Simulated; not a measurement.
Species: the magnesium ion Mg3+. Configuration: [He] 2s2 2p4.5 3p0.5 (fractional occupations, a model configuration).

Method: Dirac Kohn-Sham, BLYP, spin-unpolarised, spherical densities, finite nucleus; open shells fill j = l - 1/2 first; Fermi nuclear charge, rms radius 3.057 fm; computed with a radial shooting solver on a logarithmic mesh with Libxc functionals.

Energy parts (hartree):
| part | energy |
|---|---|
| total | -195.22972 |
| kinetic | 195.61347 |
| electron-nucleus | -449.60251 |
| Hartree | 73.50272 |
| exchange-correlation | -14.74341 |

Orbitals (lengths in bohr, moments of r in powers of bohr; r(90%) holds 90 % of the orbital's charge):
orbital  occ.  eigenvalue (hartree)   <1/r>  r(90%)  small-component weight
1s1/2       2             -48.92284   11.63   0.233                1.79e-03
2s1/2       2              -5.05632   2.212    1.04                2.56e-04
2p1/2       2              -3.87916   2.110    1.04                2.38e-04
2p3/2     2.5              -3.86664   2.102    1.05                2.38e-04
3p1/2     0.5              -1.02256  0.6031    3.39                4.36e-05
3p3/2       0              -1.02108  0.6019    3.39                4.35e-05

The highest occupied level is 3p1/2 at -27.825 eV. The density falls to 0.001 e/bohr^3 at r = 3.09 bohr. Summed over all electrons, <r^2> = 6.243 bohr^2, which gives a Langevin (diamagnetic) susceptibility term of -4.94 x 10^-6 cm^3/mol. The electron density at the nucleus is 1167 e/bohr^3.

Run on one thread of a shared host, so times are rough (Arm Neoverse V2): 0.05 s of CPU time, 0.05 s wall, 15 iterations on 2189 mesh points.
